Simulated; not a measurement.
Values are calculated unless marked as measured or tabulated.
Question: All-electron atom: Md I in [Rn] 5f13 6d2 (not the ground configuration). Level of theory: Dirac Kohn-Sham, BLYP, spin-unpolarised, spherical densities, finite nucleus; open shells are shared between the two j in proportion to 2j + 1; Fermi nuclear charge, rms radius 5.89 fm (estimated from 0.836 A^(1/3) + 0.57 fm) (a radial shooting solver on a logarithmic mesh with Libxc functionals). Some entries of the table are withheld. Estimate them.

orbital     occ.  eigenvalue (eV)  <r^2> (bohr^2)  r(max) (bohr)
1s1/2          2        -145775.2       0.0001990       0.006778
2s1/2          2        -28242.67        0.002882        0.04183
2p1/2          2        -27370.72        0.001934        0.02891
2p3/2          4        -21211.04        0.003088        0.03909
3s1/2          2        -7332.201         0.01874         0.1188
3p1/2          2        -6922.282         0.01663         0.1092
3p3/2          4        -5468.778         0.02264         0.1292
3d3/2          4        -4823.059         0.01678        0.09854
3d5/2          6        -4545.976         0.01835         0.1037
4s1/2          2              (1)         0.08530         0.2633
4p1/2          2        -1770.408         0.08393         0.2583
4p3/2          4        -1374.074          0.1094         0.2959
4d3/2          4        -1070.523          0.1062         0.2824
4d5/2          6        -1000.575          0.1139         0.2927
4f5/2          6              (2)             (3)         0.2437
4f7/2          8              (4)             (5)         0.2481
5s1/2          2        -451.4020          0.3467         0.5344
5p1/2          2        -371.2023             (6)         0.5444
5p3/2          4        -267.5502             (7)         0.6190
5d3/2          4        -150.1663          0.5791         0.6537
5d5/2          6        -134.8947          0.6255         0.6769
6s1/2          2         -61.4407           1.703          1.120
6p1/2          2         -37.5967             (8)            (9)
6p3/2          4         -22.1587            (10)           (11)
5f5/2    5.57143          -6.6155           1.442         0.7967
5f7/2    7.42857          -4.4775           1.614         0.8143
6d3/2        0.8          -1.0782           20.33          2.319
6d5/2        1.2          -0.7280           29.70          2.652

Answer: 
(1) 4s1/2 eigenvalue (eV): -1962.708
(2) 4f5/2 eigenvalue (eV): -600.4928
(3) 4f5/2 <r^2> (bohr^2): 0.1025
(4) 4f7/2 eigenvalue (eV): -580.9458
(5) 4f7/2 <r^2> (bohr^2): 0.1060
(6) 5p1/2 <r^2> (bohr^2): 0.3682
(7) 5p3/2 <r^2> (bohr^2): 0.4811
(8) 6p1/2 <r^2> (bohr^2): 2.144
(9) 6p1/2 r(max) (bohr): 1.212
(10) 6p3/2 <r^2> (bohr^2): 3.218
(11) 6p3/2 r(max) (bohr): 1.441

Run time: the calculation behind this took 0.2 s of wall time on one thread (processor not recorded).
